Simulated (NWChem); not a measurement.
CH₅BF₂O; SMILES of its parts CO.FBF

```xyz
10

B     -0.0470     0.8283     0.4680
H      0.3852     1.2131     1.5390
F      0.6703     1.1739    -0.6396
F     -1.3891     0.8327     0.2782
C     -0.0660    -1.6412    -0.5501
O      0.2719    -0.8516     0.5935
H      0.5371    -1.3471    -1.4206
H     -1.1231    -1.4373    -0.7526
H      0.0713    -2.7046    -0.3125
H      1.2032    -0.9593     0.8279
```
Atoms are numbered in this order, from 1.

All runs: NWChem. STO-3G and 3-21G are far too small for this property and stand as cheap habits. The geometry was optimised at PBE0/def2-SVP. GIAO values for the isolated, static molecule; σ is the absolute isotropic shielding, δ = σ(reference) − σ with the isolated reference molecule computed at the same levels (13C: tetramethylsilane, 19F: trichlorofluoromethane, 1H: tetramethylsilane, 17O: water).

For level LDA (Slater exchange, VWN5)/pcSseg-1:

```
Property                  Value
-----------------------  ------
δ H2 (ppm)                 3.72
δ F3 (ppm)               -165.8
δ F4 (ppm)               -174.0
δ C5 (ppm)                 48.7
δ O6 (ppm)                 71.7
δ H7 (rotor mean) (ppm)    3.77
δ H10 (ppm)                1.59
```

Q: What are these values for level Hartree-Fock/STO-3G?

A: The δ H2 (ppm) comes out as 2.04 and the δ F3 (ppm) comes out as -86.4. The δ F4 (ppm) is -85.6. The δ C5 (ppm) is 50.3. The δ O6 (ppm) comes out as -30.4. The δ H7 (rotor mean) (ppm) comes out as 2.83 and the δ H10 (ppm) is 0.37.
